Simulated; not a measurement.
Initial-state core-level shifts of neutral plutonium when its valence configuration changes from [Rn] 5f6 7s2. Method: scalar-relativistic Kohn-Sham, BLYP, spin-polarised, spherical densities, finite nucleus; open shells are filled with parallel spins first (spin-orbit coupling, left out, can overturn this in heavy ions); Fermi nuclear charge, rms radius 5.8948 fm; computed with a radial shooting solver on a logarithmic mesh with Libxc functionals. Shifts are changes of the shell-averaged eigenvalues in eV (positive: less bound); the change of the density at the nucleus, which sets a Mossbauer isomer shift, is in e/bohr^3, on a base of 8.029e+06.

valence	3p	4p	6s	6p	density at nucleus
5f6 7s1 7p1	-1.394	-1.396	-1.406	-1.376	-128.6
5f6 6d0.5 7s1.5	+0.302	+0.304	+0.402	+0.393	-74.9
5f4 6d2 7s2	-10.106	-9.971	-6.159	-4.598	+270.7
5f3 6d2 7s2 7p1	-18.750	-18.487	-12.103	-9.533	+497.2
5f3 6d2 7s1 7p2	-19.923	-19.661	-13.242	-10.629	+281.5
5f6 6d2	+0.844	+0.852	+1.157	+1.116	-293.7
5f5 6d2 7s1	-3.846	-3.794	-1.996	-1.303	-40.2
5f5 6d1 7s2	-4.819	-4.769	-3.098	-2.355	+129.1

Time and hardware: 9 timed runs behind this needed 0.25 to 0.29 s of wall time each (median 0.27 s), on one thread (processor not recorded).
